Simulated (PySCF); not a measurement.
The PySCF input:
```python
from pyscf import gto, scf, dft

mol = gto.Mole()
mol.atom = '''
    Br   -0.90210057    1.60547864    0.00874749
    C    -0.00024609   -0.00644433    0.35123384
    Br   -0.93921857   -1.58329200   -0.04978510
    Br    1.84136133   -0.02108190   -0.01917391
'''
mol.basis = 'pcseg-0'
mol.spin = 1
mol.verbose = 5
mol.build()

mf = dft.UKS(mol)
mf.xc = 'b3lyp'
mf = mf.density_fit(auxbasis='def2-universal-jkfit')
mf.kernel()
```

What does this run give for the <S^2>, dipole moment, total energy, number of basis functions, nuclear repulsion energy?


```yaml
"<S^2>": 0.753
dipole_moment: 0.58 D
total_energy: -7751.1995 Eh
number_of_basis_functions: 75
nuclear_repulsion_energy: 787.1910 Eh
```

These values belong to the state on which the SCF converged, which isn't shown to be the lowest.
